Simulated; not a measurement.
`CO[SiH](C)[SeH]` + `BO[Si](O)(O)O` → `CO[SiH](C)O[Si](O)(O)O` + `B[SeH]`  (redistribution)

Computed with an electronic-structure code on PBE0-D4/def2-TZVP structures; ΔE is electronic, products minus reactants. CBS: MP2 limit from def2 TZ/QZ plus the TZ coupled-cluster correction, frozen cores. Functionals use def2-TZVPP. B3LYP here is the variant with VWN-RPA as its local correlation; programs differ in this. For Se outer-core shells are correlated without core-valence functions, which leaves a few kJ/mol of doubt a bond. Scalar relativity is left out up to krypton. Each species was taken in one conformer, which may not be the lowest.

| level | ΔE (eV) |
| --- | --- |
| PBE-D4 | -0.16 |
| B3LYP-D4 | -0.21 |
| HF/def2-TZVPP | -0.25 |
| HF/def2-QZVPP | -0.25 |

Q: What does CCSD(T)/CBS give? (Best estimate.)

A: Computed: -0.24 eV. The listed levels differ from it by 0.08, 0.03, -0.01, -0.01 eV.

Largest T1 diagnostic among the species: 0.013.

CCSD(T)/CBS has its own doubt, a few kJ/mol and more with outer-core shells, so smaller differences from it don't rank the levels.

Wall-clock time of a run on species here: CCSD(T)/def2-QZVPP single point, 3.2 min. It ran on 2 threads (processor not recorded). Development build of the program.
